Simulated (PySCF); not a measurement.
## Nuclear quadrupole coupling in `CO/C=C\C(C)C`

C6H12O.
Structure used (PBE0-D3(BJ)/def2-SVP), in Å, numbered top down from 1:
```xyz
19
C6H12O angstrom
C      3.0982    0.8855   -0.0865
O      1.7138    0.7103   -0.1902
C      1.0600    0.4496    0.9638
C     -0.2275    0.0923    1.0048
C     -1.1153   -0.0905   -0.1911
C     -1.6392   -1.5244   -0.2675
C     -2.2674    0.9142   -0.1714
H      3.4748    1.1237   -1.0899
H      3.3567    1.7191    0.5923
H      3.6041   -0.0296    0.2714
H      1.6515    0.5678    1.8813
H     -0.6649   -0.0684    1.9960
H     -0.5041    0.1032   -1.0878
H     -2.2816   -1.6656   -1.1515
H     -0.8126   -2.2482   -0.3251
H     -2.2404   -1.7717    0.6236
H     -2.8952    0.7750    0.7247
H     -2.9157    0.7925   -1.0541
H     -1.8933    1.9488   -0.1606
```

Field gradients from the PBE0/pcSseg-1 density (PySCF, non-relativistic), principal values in atomic units, ordered |Vxx| ≤ |Vyy| ≤ |Vzz|:

```
atom      Vxx      Vyy     Vzz
  O2  -0.2664  -1.6547  1.9211
```

**Question.** Find the asymmetry η = (Vxx − Vyy)/Vzz and the couplings χ = eQV/h (234.96 MHz × Q in barn × V in au), with Q(17O) = −0.0256 b.

**Answer.** 
```json
{"atom": "O2", "environment": "ether oxygen", "nucleus": "17O", "η": "0.72", "χzz (MHz)": "-11.56", "χxx (MHz)": "1.60", "χyy (MHz)": "9.95"}
```

The tensor is traceless: Vxx + Vyy + Vzz = 0.

**Question.** What is Vzz at O2 in SI units (1 au = 9.71736 × 10²¹ V/m²)?

**Answer.** 1.9211 au = 18.668 × 10²¹ V/m².

**Question.** And the gradient at the other heavy atoms, for which no coupling is worked out here?

**Answer.** 
```tsv
atom	environment	Vzz (au)	η
C1	methoxy carbon	0.399	0.08
C3	vinylic carbon bearing oxygen	-0.352	0.37
C4	alkene CH carbon	0.159	0.69
C5	allylic carbon	-0.078	0.12
C6	methyl carbon	0.042	0.41
C7	methyl carbon	0.043	0.43
```

**Question.** What couplings would deuterons (Q(2H) = 0.00286 b) have in place of the hydrogens, at this geometry?

**Answer.** 
```tsv
atom	bonded to	bond length (Å)	Vzz (au)	η	χzz (kHz)
H8	C1	1.098	0.2882	0.07	194
H9	C1	1.106	0.2737	0.09	184
H10	C1	1.105	0.2742	0.08	184
H11	C3	1.098	0.2900	0.13	195
H12	C4	1.095	0.3044	0.10	205
H13	C5	1.102	0.2791	0.01	188
H14	C6	1.102	0.2913	0.02	196
H15	C6	1.100	0.2933	0.02	197
H16	C6	1.103	0.2889	0.03	194
H17	C7	1.103	0.2889	0.03	194
H18	C7	1.102	0.2913	0.02	196
H19	C7	1.100	0.2931	0.02	197
```

Isolated species at its PBE0-D3(BJ)/def2-SVP geometry (one conformer only). With so small a basis the couplings can be 20 % off.

The run behind these numbers computed NMR shieldings as well. Time: 22 s. Hardware: one thread of an Arm Neoverse V1, no GPU, on a shared host.
